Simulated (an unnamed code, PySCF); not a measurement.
ClTl, charge -1, doublet, geometry from GFN2-xTB (such geometries of metal compounds can be far from the true shape) (a state made from the parent by changing its charge; the spin is typed, not shown lowest) (core potentials on Tl) (a gas-phase anion, which may not be bound at this level). Base run: CASSCF(3,4)/def2-SVP (PySCF).

The PySCF input:
```python
from pyscf import gto, scf, mcscf
import numpy

mol = gto.M(
    atom='''
Tl   -0.000000   -0.000000   -0.476410
Cl    0.000000    0.000000    2.269956
''',
    basis='def2-svp',
    ecp={'Tl': 'def2-svp'},
    charge=-1,
    spin=1,
    verbose=4,
)

mf = scf.ROHF(mol)
mf.kernel()
mc = mcscf.CASSCF(mf, 4, 3)
mc.fix_spin_(ss=0.75)
mc.kernel()
occ = numpy.linalg.eigvalsh(mc.fcisolver.make_rdm1(mc.ci, mc.ncas, mc.nelecas))[::-1]
ss = mc.fcisolver.spin_square(mc.ci, mc.ncas, mc.nelecas)[0]
print('natural occupations', occ.round(4), ' <S^2>', round(ss, 4))
```

Programs used: unnamed code, PySCF; a row that names a program was run with it.

Each row names what was changed in the base input (with any setting that the change needs).

```tsv
change	ΔE vs base (kcal/mol)	natural occupations	<S^2> of the state
base	0.000	1.96 1.00 0.03 0.01	0.75
solver = newton	0.000	1.96 1.00 0.03 0.01	0.75
code = unnamed	0.003	-	-
active space = 9 electrons, 9 orbitals	___	___	0.75
orbitals = fixed (CASCI); correction = SC-NEVPT2	-129.8	1.99 1.00 0.00 0.00	0.75
active space = 5 electrons, 4 orbitals	2.38	2.00 1.97 1.00 0.03	0.75
state_average = 2 states	___	-	-
active space = 9 electrons, 8 orbitals	-8.04	2.00 2.00 1.99 1.95 1.00 0.03 0.02 0.01	0.75
orbitals = fixed (CASCI)	___	1.99 1.00 0.00 0.00	0.75
fix_spin_ = off	0.000	1.96 1.00 0.03 0.01	0.75
conv_tol = 1e-5	0.005	1.96 1.00 0.03 0.01	0.75
```

Problem. Some entries are withheld; supply them.

Solution. 
- active space = 9 electrons, 9 orbitals, ΔE vs base (kcal/mol): -20.92
- active space = 9 electrons, 9 orbitals, natural occupations: 2.00 1.99 1.98 1.97 1.00 0.03 0.02 0.01 0.01
- state_average = 2 states, ΔE vs base (kcal/mol): 3.37
- orbitals = fixed (CASCI), ΔE vs base (kcal/mol): 8.77

Active orbitals are taken around the Fermi level unless the row says otherwise; CASSCF can end in different local minima, and two programs can end on different orbitals. State-averaged rows give the lowest state.

Open shells are given as the SCF converged; they aren't shown to be the lowest states, and a large step between rows can be another state.

A gas-phase anion may not be bound at this level; its values then depend on the basis.
